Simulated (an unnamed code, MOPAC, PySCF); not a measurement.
Species: C3H7N, charge 0, multiplicity 1. SMILES: NC1CC1
Geometry: optimised at B3LYP-D3(BJ)/def2-TZVP (unnamed code).

Wanted: vertical ionisation energy to the doublet, in eV. Terms: each state is the SCF solution reached for its charge and spin; no dispersion term unless named; spin-orbit terms left out; non-relativistic; six Cartesian d functions in 6-31G* and its kin unless marked 5d; open shells spin-unrestricted. Ab initio and DFT rows: single points at B3LYP-D3(BJ) geometries (unnamed code). Semi-empirical rows: differences of heats of formation at the shared geometry for vertical values.

| species | coefficient | E at M06-2X/6-31G* (5d) (PySCF), Eh | E at PBE/def2-TZVPD (unnamed code), Eh | heat of formation at PM3 (MOPAC), kcal/mol |
|---|---|---|---|---|
| charge 1, doublet | +1 | -172.80979 | -172.75089 | 228.61 |
| charge 0, singlet | -1 | -173.15287 | -173.08159 | 22.29 |

 1 Eh = 27.2114 eV and 1 eV = 23.0605 kcal/mol.

Compute it at each level from the table.


- M06-2X/6-31G* (5d): the sum of coefficient times E is 0.34308 Eh, or 9.336 eV. Result: 9.34 eV.
- PBE/def2-TZVPD: the sum of coefficient times E is 0.33070 Eh, or 8.999 eV. Result: 9.00 eV.
- PM3: the sum of coefficient times heat of formation is 206.32 kcal/mol, or 8.95 eV.
